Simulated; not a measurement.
cis-[VCl2(ox)2]2- (VC4Cl2O8²⁻). Charge -2, multiplicity 2. Geometry PBE-D4/def2-SVP.

```xyz
15

C    -0.814    1.856    1.075
C    -1.032    2.304   -0.415
C     0.706   -2.376    0.633
C    -0.688   -2.188   -0.066
Cl    2.746    1.422   -0.178
Cl    1.492   -0.486   -2.670
O     0.027    0.867    1.137
O    -1.386    2.418    2.009
O    -1.773    3.221   -0.746
O    -0.295    1.573   -1.228
O     1.465   -1.314    0.442
O     1.026   -3.386    1.248
O    -1.549   -3.066   -0.037
O    -0.754   -1.028   -0.648
V     0.828    0.183   -0.557
```

Single mean-field runs in def2-TZVP are fitted with def2-universal-jkfit. A multiply charged anion in the gas phase is held together partly by the finite basis. At LDA (SPW92)/def2-TZVP, PBE-D4/def2-SVP, PBE-D4/def2-TZVP the highest occupied level of the charge -2 doublet lies above zero (up to 2.53 eV). The electron is either unbound and held by the finite basis, or the level is raised by self-interaction error. At LDA (SPW92)/def2-TZVP the gap within one spin of the charge -2 doublet nearly closes, so an electron or hole may be smeared out by delocalisation error.

(1) Estimate the α-spin orbital energies around the gap (eV) with LDA (SPW92)/def2-TZVP, PBE-D4/def2-SVP, PBE-D4/def2-TZVP, PBE0-D4/def2-SVP, PBE0-D4/def2-TZVP.

## Answers

(1) 
```csv
orbital,LDA (SPW92)/def2-TZVP,PBE-D4/def2-SVP,PBE-D4/def2-TZVP,PBE0-D4/def2-SVP,PBE0-D4/def2-TZVP
HOMO−5,-0.20,0.64,0.05,-1.07,-1.55
HOMO−4,-0.02,0.81,0.23,-0.99,-1.43
HOMO−3,0.08,0.94,0.32,-0.70,-1.21
HOMO−2,0.46,1.31,0.73,-0.45,-0.86
HOMO−1,0.50,1.36,0.77,-0.40,-0.84
HOMO,2.00,2.53,2.01,-0.35,-0.76
LUMO,2.06,2.86,2.35,3.17,2.89
LUMO+1,2.23,3.03,2.52,3.31,3.05
LUMO+2,4.16,5.09,4.48,5.50,5.14
LUMO+3,4.28,5.15,4.57,5.65,5.30
LUMO+4,4.33,5.25,4.70,5.89,5.42
LUMO+5,4.57,5.36,4.80,6.01,5.57
β HOMO,0.51,1.36,0.77,-0.42,-0.86
β LUMO,2.57,3.41,2.89,3.91,3.58
```

Run times: 5 timed runs behind this (inputs of 15 atoms) needed 4.9 to 62 s of wall time each (median 7.5 s), on 2 threads of AMD EPYC 7R13, plus one NVIDIA H100 GPU for 3 of the runs. For example: PBE0-D4/def2-TZVP single point, 4.9 s on one NVIDIA H100 GPU, with 2 threads; PBE-D4/def2-TZVP single point, 7.5 s on one NVIDIA H100 GPU, with 2 threads; PBE-D4/def2-SVP single point, 22 s on 2 threads; PBE0-D4/def2-SVP single point, 62 s on 2 threads. This isn't a like-for-like benchmark. The hosts and some GPUs were shared with other jobs. The program was a development build.
